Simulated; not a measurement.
Results of a calculation; reference values are marked as such.
Species: Yb63+. Configuration: [He] 2s2 2p3 (the NIST ground configuration).

Level of theory: scalar-relativistic Kohn-Sham, PBE, spin-polarised, spherical densities, finite nucleus; open shells are filled with parallel spins first (spin-orbit coupling, left out, can overturn this in heavy ions); Fermi nuclear charge, rms radius 5.3108 fm (a radial shooting solver on a logarithmic mesh with Libxc functionals).

Energy parts (hartree):
total: -8190.6662
kinetic: 9266.1971
electron-nucleus: -17775.9625
Hartree: 414.8716
exchange-correlation: -95.7725

Orbitals (lengths in bohr, moments of r in powers of bohr):
orbital  occ.  eigenvalue (hartree)       <r^4>  <1/r>
1s up       1             -2486.737   7.468e-07  80.73
1s down     1             -2484.889   7.445e-07  80.78
2s up       1             -591.4281  0.00009959  19.48
2s down     1             -588.2197   0.0001006  19.42
2p up       3             -550.6313  0.00007283  17.85
2p down     0             -546.8885  0.00007387  17.81

The highest occupied level is 2p up at -14983.4 eV. The spin density at the nucleus is -170.8 e/bohr^3 (1s -595.5, 2s 424.7). The density falls to 0.001 e/bohr^3 at r = 0.32 bohr. The electron density at the nucleus is 1.063e+06 e/bohr^3 (large components only).

The calculation behind this took 0.1 s (wall time) on one thread (processor not recorded).
